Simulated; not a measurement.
The numbers below are computed, except where a source is named.
Correlation energies from several functionals, in hartree. Species: Li [He] 2s1; Fr41+ [Kr] 4d10; K16+ [He] 2s1; Si3+ [Ne] 3s1. Code: a radial shooting solver on a logarithmic mesh with Libxc functionals. Model: non-relativistic Kohn-Sham, PBE, spin-polarised, spherical densities, point nucleus. Every spin shell is full or empty, so the densities are truly spherical. Functionals are evaluated on that one density, not self-consistently.

functional         Li    Fr41+       K16+      Si3+
PW92         -0.15072  -5.6814   -0.29003  -0.90830
VWN5         -0.15140  -5.7013   -0.29101  -0.91298
Wigner       -0.10418  -2.5546   -0.11812  -0.54706
Chachiyo     -0.14757  -5.6417   -0.28673  -0.89267
PBE         -0.051003  -2.9123  -0.058735  -0.40038
PBEsol      -0.064390  -3.3012  -0.077304  -0.47431
P86         -0.052195  -3.5274   -0.13670  -0.45293
PW91        -0.057132  -3.2327  -0.081168  -0.44551
AM05         -0.13163  -5.3300   -0.25401  -0.81969
OP (B88)    -0.061891  -2.6265  -0.087543  -0.44274
TPSS        -0.049222  -2.9152  -0.057080  -0.40185
SCAN        -0.045993  -2.8910  -0.061070  -0.39844
r2SCAN      -0.046039  -2.8992  -0.061203  -0.40206
B95         -0.054075  -4.0127   -0.10376  -0.48054

Time and hardware: 4 timed runs behind this needed 0.12 to 0.27 s of wall time each, on one thread (processor not recorded).
